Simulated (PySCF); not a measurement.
`O=CO[C@@H]1[C@H](O)[C@@H]1F`, C₄H₅FO₃

Molfile (atoms numbered from 1):
```
C4H5FO3
     RDKit          3D

 13 13  0  0  0  0  0  0  0  0999 V2000
    2.0413   -2.0038    0.4069 O   0  0  0  0  0  0  0  0  0  0  0  0
    1.4212   -1.3654    1.2020 C   0  0  0  0  0  0  0  0  0  0  0  0
    0.5202   -0.4298    0.9388 O   0  0  0  0  0  0  0  0  0  0  0  0
    0.2508   -0.1513   -0.4166 C   0  0  2  0  0  0  0  0  0  0  0  0
   -0.3495    1.2074   -0.7128 C   0  0  2  0  0  0  0  0  0  0  0  0
   -0.5404    2.1264    0.2890 O   0  0  0  0  0  0  0  0  0  0  0  0
   -1.2063   -0.0302   -0.8063 C   0  0  2  0  0  0  0  0  0  0  0  0
   -2.1212   -0.2184    0.1832 F   0  0  0  0  0  0  0  0  0  0  0  0
    1.5116   -1.4556    2.2959 H   0  0  0  0  0  0  0  0  0  0  0  0
    0.9469   -0.6235   -1.0998 H   0  0  0  0  0  0  0  0  0  0  0  0
   -0.0610    1.7018   -1.6314 H   0  0  0  0  0  0  0  0  0  0  0  0
   -0.8517    1.6668    1.0809 H   0  0  0  0  0  0  0  0  0  0  0  0
   -1.5661   -0.4240   -1.7475 H   0  0  0  0  0  0  0  0  0  0  0  0
  1  2  2  0
  2  3  1  0
  3  4  1  0
  4  5  1  0
  5  6  1  0
  5  7  1  0
  7  8  1  0
  7  4  1  0
  2  9  1  0
  4 10  1  6
  5 11  1  6
  6 12  1  0
  7 13  1  6
M  END
```

Theory: TDDFT BHandHLYP/def2-SVPD circular dichroism and optical rotation, one conformer, gas phase (PySCF). Geometry: GFN2-xTB.

The molecule is flexible and this is one conformer; a measurement averages over conformers. States above about 9.2 eV (minus the energy of the highest occupied orbital) lie near or above the ionisation threshold and depend on the basis.

Draw the ECD and absorption spectra from the lowest 16 states, each a Gaussian of half-width 0.2 eV at 1/e height.


| E (eV) | λ (nm) | Δε (L mol⁻¹ cm⁻¹) | ε (L mol⁻¹ cm⁻¹) |
| --- | --- | --- | --- |
| 5.70 | 217 | 0.00 | 0.266 |
| 5.85 | 212 | -0.07 | 6.44 |
| 6.00 | 206 | -0.55 | 50.6 |
| 6.15 | 201 | -1.39 | 129 |
| 6.30 | 197 | -1.16 | 107 |
| 6.45 | 192 | -0.30 | 29.5 |
| 6.60 | 188 | +0.15 | 16.5 |
| 6.75 | 184 | +1.20 | 95.2 |
| 6.90 | 180 | +2.66 | 211 |
| 7.05 | 176 | +1.86 | 157 |
| 7.20 | 172 | -0.23 | 106 |
| 7.35 | 169 | -2.72 | 475 |
| 7.50 | 165 | -1.97 | 2690 |
| 7.65 | 162 | +6.50 | 9080 |
| 7.80 | 159 | +12.20 | 11400 |
| 7.95 | 156 | +11.40 | 5320 |
| 8.10 | 153 | +12.03 | 2520 |
| 8.25 | 150 | +13.48 | 3040 |
| 8.40 | 148 | +8.21 | 2070 |
| 8.55 | 145 | -1.10 | 915 |
| 8.70 | 142 | -6.95 | 936 |
| 8.85 | 140 | -3.15 | 2260 |
| 9.00 | 138 | +5.43 | 4760 |
| 9.15 | 135 | +5.67 | 6090 |
| 9.30 | 133 | -0.10 | 6490 |

Δε uses R in velocity form, ε uses f in length form. Only the states computed contribute, so the short-wavelength end is incomplete.

A run of the PySCF calculation behind this (13 atoms in its input) took 71 s of wall time on one thread of Arm Neoverse V1, with a peak memory of 0.86 GiB. The host was shared, so the time is rough.
